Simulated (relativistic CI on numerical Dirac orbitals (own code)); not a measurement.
# Inner-shell lines of Cm LXXXII

These numbers are calculated, not measured: Dirac-Coulomb-Breit CI, separate exchange-only KLI orbitals for each configuration, model QED (radiative potential, 1s self-energy scaled to tabulated hydrogen-like ionisation energies), unscaled Slater integrals (own radial code, finite nucleus).

CI space (outside the closed core 1s2 2s2): 2p6.3s2.3p3, 2p5.3s2.3p3.3d, 2p5.3s2.3p3.4s, 2p5.3s2.3p3.4d, 2p6.3s.3p4, 2p5.3s.3p4.4s. Levels of other configurations are missing.

The table holds the strongest lines. The upper levels have an inner-shell vacancy. Auger decay, open to those above the ionisation limit, is not computed, and radiative decays to configurations outside the model are missing too. Absolute energies can be off by a few tenths of a per cent, so close lines can change order. LS names give the leading component, which can be well under half, for lower levels too. Brackets number the levels in order of energy.

```
 E (eV)                        Upper                    Lower   A (s⁻¹)  gA (s⁻¹)
15798.8   2p5.3s2.3p3.3d 4P_5/2 [90]  2p6.3s2.3p3 4S°_3/2 [2]  3.25e+15  1.95e+16
15817.5   2p5.3s2.3p3.3d 2D_5/2 [37]  2p6.3s2.3p3 2P°_3/2 [1]  4.61e+15  2.76e+16
15819.2  2p5.3s2.3p3.3d 2D_5/2 [138]  2p6.3s2.3p3 2P°_3/2 [8]  4.89e+15  2.93e+16
15821.4  2p5.3s2.3p3.3d 2F_7/2 [104]  2p6.3s2.3p3 2D°_5/2 [3]  3.25e+15  2.60e+16
15822.9   2p5.3s2.3p3.3d 2P_3/2 [38]  2p6.3s2.3p3 2P°_3/2 [1]  7.49e+15  2.99e+16
15824.9  2p5.3s2.3p3.3d 2P_1/2 [112]  2p6.3s2.3p3 2P°_1/2 [4]  7.54e+15  1.51e+16
15830.5  2p5.3s2.3p3.3d 2D_3/2 [113]  2p6.3s2.3p3 2P°_1/2 [4]  7.06e+15  2.82e+16
15835.2  2p5.3s2.3p3.3d 2D_5/2 [108]  2p6.3s2.3p3 2D°_5/2 [3]  6.44e+15  3.86e+16
15838.0  2p5.3s2.3p3.3d 4P_3/2 [105]  2p6.3s2.3p3 4S°_3/2 [2]  6.33e+15  2.53e+16
15838.7  2p5.3s2.3p3.3d 2P_3/2 [110]  2p6.3s2.3p3 2D°_5/2 [3]  6.28e+15  2.51e+16
15842.0  2p5.3s2.3p3.3d 2P_3/2 [140]  2p6.3s2.3p3 2P°_3/2 [8]  7.16e+15  2.86e+16
15864.0  2p5.3s2.3p3.3d 2D_5/2 [144]  2p6.3s2.3p3 2P°_3/2 [8]  2.68e+15  1.61e+16
15865.2  2p5.3s2.3p3.3d 2F_7/2 [115]  2p6.3s2.3p3 2D°_5/2 [3]  2.10e+15  1.68e+16
20293.6  2p5.3s2.3p3.3d 2F_7/2 [241]  2p6.3s2.3p3 2D°_5/2 [3]  3.60e+15  2.88e+16
20294.8  2p5.3s2.3p3.3d 2D_3/2 [156]  2p6.3s2.3p3 2P°_3/2 [1]  4.33e+15  1.73e+16
20297.9  2p5.3s2.3p3.3d 4P_3/2 [239]  2p6.3s2.3p3 4S°_3/2 [2]  3.76e+15  1.51e+16
20301.1  2p5.3s2.3p3.3d 2D_5/2 [157]  2p6.3s2.3p3 2P°_3/2 [1]  4.62e+15  2.77e+16
20318.7  2p5.3s2.3p3.3d 2D_5/2 [243]  2p6.3s2.3p3 2D°_5/2 [3]  2.55e+15  1.53e+16
20328.5  2p5.3s2.3p3.3d 2D_5/2 [389]  2p6.3s2.3p3 2P°_3/2 [8]  4.71e+15  2.83e+16
20332.1  2p5.3s2.3p3.3d 2D_3/2 [390]  2p6.3s2.3p3 2P°_3/2 [8]  4.65e+15  1.86e+16
```

The run behind this needed 1.1 s of wall time on one thread (processor not recorded).
